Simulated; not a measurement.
Al VIII, 6 electrons, occupied as [He] 2s2 2p1 3p1 (not the ground configuration). Method: scalar-relativistic Kohn-Sham, r2SCAN, spin-polarised, spherical densities, finite nucleus; open shells are filled with parallel spins first; meta-GGA in the generalised Kohn-Sham scheme; Fermi nuclear charge, rms radius 3.061 fm; computed with a radial shooting solver on a logarithmic mesh with Libxc functionals.

Radial electron density D(r) = 4 pi r^2 rho(r):

```
   r/bohr * D(r) (the largest magnitude, 14.6, reaches the edge; | marks zero)
 0.007543 |  *
 0.008437 |   *
 0.009437 |    *
  0.01056 |     *
  0.01181 |      *
  0.01321 |        *
  0.01477 |         *
  0.01652 |           *
  0.01848 |              *
  0.02067 |                *
  0.02293 |                   *
  0.02565 |                      *
  0.02869 |                          *
  0.03209 |                              *
   0.0359 |                                  *
  0.04015 |                                      *
  0.04491 |                                          *
  0.05023 |                                              *
  0.05618 |                                                 *
  0.06284 |                                                    *
  0.07029 |                                                      *
  0.07862 |                                                      *
  0.08794 |                                                     *
  0.09836 |                                                   *
     0.11 |                                               *
   0.1231 |                                          *
   0.1376 |                                     *
    0.154 |                               *
   0.1722 |                          *
   0.1926 |                      *
   0.2154 |                   *
    0.241 |                  *
   0.2695 |                  *
   0.3015 |                   *
   0.3372 |                     *
   0.3771 |                      *
   0.4218 |                       *
   0.4718 |                      *
   0.5278 |                    *
   0.5903 |                *
   0.6603 |             *
   0.7385 |         *
   0.8195 |       *
   0.9166 |     *
    1.025 |    *
    1.147 |   *
    1.283 |   *
    1.435 |  *
    1.605 |  *
    1.795 | *
    2.007 |*
    2.245 |*
    2.511 *
    2.809 *
    3.142 *
    3.514 *
    3.931 *
```

D(r) has 2 maxima, at r = 0.0774, 0.418 bohr, and minima at 0.251 bohr, inside which lie 2.18 electrons.

The calculation behind this needed 0.1 s of wall time on one thread of Arm Neoverse V2. The host was shared, so the time is rough.
